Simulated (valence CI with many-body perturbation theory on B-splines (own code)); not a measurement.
Results of a calculation; reference values are marked as such.
A CI+MBPT run for Bh⁶⁷⁺

The program does CI of the valence electrons with many-body perturbation theory for a frozen closed Dirac-Fock core.

Command, and the settings that its task file holds:

```sh
python run_cv.py task.json out
```

```
atom Bh  Z=107  mass_number=270  rms_radius_fm=5.9733
core [Kr]
valence 4s4
avg = 1
basis = S
breit = 1
cap = 10000
capref = 1200
cscale = 1
de = 0.0
dress = 0
eps = 2e-08
extrap = 1
h = 0.27
hh = 1
l2 = 3
lcore = 6
maxit = 60
n2 = 5
natural = 1
nlev = 20
nno = [3, 3, 3, 3, 1]
nroot = 26
nsp = [3, 3, 2, 2, 0]
pt2 = 1
qed = 1
rpa = 1
s1 = 1
s2 = 1
s3 = 1
screen = 1
tol = 2e-05
whole = 1
```

(1) What became of the run, and why?

Answers

(1) It gave no result: a shell was given more electrons than it holds. The program said: "a valence shell holds more than 4l+2 electrons".
